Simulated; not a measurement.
The numbers below are computed, except where a source is named.
Problem. These are the eigenvalues of the occupied orbitals of an atom or ion with whole-number occupations (eV). Level of theory: scalar-relativistic Kohn-Sham, PBEsol, spin-polarised, spherical densities, point nucleus (a radial shooting solver on a logarithmic mesh with Libxc functionals).

| orbital | eigenvalue |
|---|---|
| 1s down | -162325.7 |
| 1s up | -162325.7 |
| 2s up | -32036.94 |
| 2s down | -32036.90 |
| 2p up | -24995.37 |
| 2p down | -24995.32 |
| 3s up | -8417.348 |
| 3s down | -8417.337 |
| 3p up | -6521.638 |
| 3p down | -6521.627 |
| 3d up | -5231.933 |
| 3d down | -5231.906 |
| 4s up | -2307.721 |
| 4s down | -2307.688 |
| 4p up | -1693.679 |
| 4p down | -1693.648 |
| 4d up | -1202.263 |
| 4d down | -1202.226 |
| 4f up | -721.5645 |
| 4f down | -721.5309 |
| 5s up | -553.3975 |
| 5s down | -553.3196 |
| 5p up | -353.5059 |
| 5p down | -353.4419 |
| 5d up | -180.7889 |
| 5d down | -180.7252 |
| 6s up | -84.4259 |
| 6s down | -83.9436 |
| 6p up | -37.1643 |
| 6p down | -36.1252 |
| 5f up | -23.2795 |
| 5f down | -23.0148 |
| 7s up | -6.9530 |
| 7s down | -5.5274 |
| 6d up | -3.4668 |

Which element is it, and in what charge state? The configuration may be excited. Open shells, if any, are filled with parallel spins first.

Solution. Z = 105, dubnium, charge 0: Db in [Rn] 5f14 6d3 7s2. The list shows which subshells hold electrons but not how many an open one holds; the 1s level, -5965.4 hartree, gives Z - s = 109.2 by -(Z - s)^2/2, which with screening and relativity narrows Z to a few neighbours, and the depths of the outer levels then fix element, charge and occupations together.

Run time: the calculation behind this took 0.63 s of wall time on one thread (processor not recorded).
